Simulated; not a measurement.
The numbers below are computed, except where a source is named.
Species: the palladium ion Pd2+. Configuration: [Ar] 3d10 4s2 4p5.5 4d8 5d0.5 (fractional occupations, a model configuration). Code: a radial shooting solver on a logarithmic mesh with Libxc functionals. Model: scalar-relativistic Kohn-Sham, LDA (Slater exchange, Perdew-Wang correlation), spin-polarised, spherical densities, finite nucleus; open shells are filled with parallel spins first (spin-orbit coupling, left out, can overturn this in heavy ions); Fermi nuclear charge, rms radius 4.5318 fm.

Normalised radial functions P(r) = r R(r), r in bohr:

| r | 4p down | 5d up |
|---|---|---|
| 0.004938 | 0.0122 | 0.0000 |
| 0.006693 | 0.0208 | 0.0001 |
| 0.009071 | 0.0351 | 0.0002 |
| 0.01229 | 0.0583 | 0.0004 |
| 0.01666 | 0.0946 | 0.0010 |
| 0.02258 | 0.1481 | 0.0022 |
| 0.0306 | 0.2205 | 0.0048 |
| 0.04114 | 0.3033 | 0.0099 |
| 0.05576 | 0.3783 | 0.0198 |
| 0.07557 | 0.3971 | 0.0372 |
| 0.1024 | 0.2960 | 0.0640 |
| 0.1388 | 0.0340 | 0.0978 |
| 0.1881 | -0.3324 | 0.1272 |
| 0.2549 | -0.5972 | 0.1293 |
| 0.3455 | -0.4938 | 0.0795 |
| 0.4645 | 0.0368 | -0.0237 |
| 0.6296 | 0.7381 | -0.1515 |
| 0.8532 | 1.1181 | -0.2321 |
| 1.156 | 0.9700 | -0.2028 |
| 1.567 | 0.5479 | -0.0529 |
| 2.124 | 0.2002 | 0.1770 |
| 2.879 | 0.0434 | 0.4049 |
| 3.901 | 0.0048 | 0.5242 |
| 5.245 | 0.0002 | 0.4576 |
| 7.108 | 0.0000 | 0.2480 |
| 9.634 | 0.0000 | 0.0726 |
| 13.06 | 0.0000 | 0.0097 |

4p down: eigenvalue -80.058 eV, 2 radial nodes at r = 0.143, 0.457 bohr, <r> = 1.03 bohr, 90 % of the charge inside 1.52 bohr. 5d up: eigenvalue -8.874 eV, 2 radial nodes at r = 0.438, 1.69 bohr, <r> = 4.57 bohr, 90 % of the charge inside 6.65 bohr.

Time and hardware: the run behind this took 0.14 s (wall time) on one thread (processor not recorded).
